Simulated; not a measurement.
Species: Ni IV. Configuration: [Ne] 3s1 3p6 3d7 4p1 (not the ground configuration). Calculated with a radial shooting solver on a logarithmic mesh with Libxc functionals: scalar-relativistic Kohn-Sham, Wu-Cohen GGA, spin-polarised, spherical densities, finite nucleus; open shells are filled with parallel spins first; Fermi nuclear charge, rms radius 3.7757 fm.

Normalised radial functions P(r) = r R(r), r in bohr:

```
   r/bohr * 3s down, o 3p up, + 3d down (the largest magnitude, 1.29, reaches the edge; | marks zero, & curves that meet)
 0.002674                             & *
 0.003482                             & *
 0.004534                             &  *
 0.005904                             &   *
 0.007688                             &    *
  0.01001                             &     *
  0.01303                             +o     *
  0.01697                             +o      *
   0.0221                             + o     *
  0.02878                             +  o    *
  0.03747                             +   o   *
  0.04879                             +    *o
  0.06354                             |+*      o
  0.08273                          *  |+         o
   0.1077                    *        |  +         o
   0.1403               *             |   +         o
   0.1827               *             |      +   o
   0.2378                    *        |    o     +
   0.3097                        o    | *            +
   0.4033             o               |              *   +
   0.5293     o                       |                     +  *
   0.6893   o                         |                     +    *
   0.8975        o                    |                  + *
    1.169                o            |           *  +
    1.522                       o     |    *    +
    1.982                           o |*   +
     2.58                             & +
     3.36                             &+
    4.375                             &
    5.697                             &
    7.418                             &
```

3s down (empty): eigenvalue -158.10 eV, 2 radial nodes at r = 0.0703, 0.300 bohr, <r> = 0.731 bohr, 90 % of the charge inside 1.09 bohr. 3p up: eigenvalue -123.89 eV, 1 radial node at r = 0.271 bohr, <r> = 0.755 bohr, 90 % of the charge inside 1.16 bohr. 3d down: eigenvalue -54.058 eV, 0 radial nodes, <r> = 0.855 bohr, 90 % of the charge inside 1.43 bohr.

Timing: the calculation behind this needed 0.17 s (wall time) on one thread (processor not recorded).
